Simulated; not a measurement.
Results of a calculation; reference values are marked as such.
All-electron atom: the zirconium ion Zr+ in [Kr] 4d2 5s1. Code: a radial shooting solver on a logarithmic mesh with Libxc functionals. Model: scalar-relativistic Kohn-Sham, BLYP, spin-polarised, spherical densities, finite nucleus; open shells are filled with parallel spins first (spin-orbit coupling, left out, can overturn this in heavy ions); Fermi nuclear charge, rms radius 4.2694 fm.

X-ray form factor f0, the Fourier transform of the density (f0(0) = 39):

| sin(theta)/lambda (1/angstrom) | f0 (electrons) |
|---|---|
| 0.05 | 38.216 |
| 0.1 | 36.259 |
| 0.15 | 33.846 |
| 0.2 | 31.432 |
| 0.25 | 29.171 |
| 0.3 | 27.105 |
| 0.4 | 23.610 |
| 0.5 | 20.885 |
| 0.6 | 18.675 |
| 0.8 | 14.981 |
| 1 | 11.885 |
| 1.25 | 9.023 |
| 1.5 | 7.251 |
| 2 | 5.554 |

Time and hardware: the run behind this needed 0.22 s of wall time on one thread (processor not recorded).
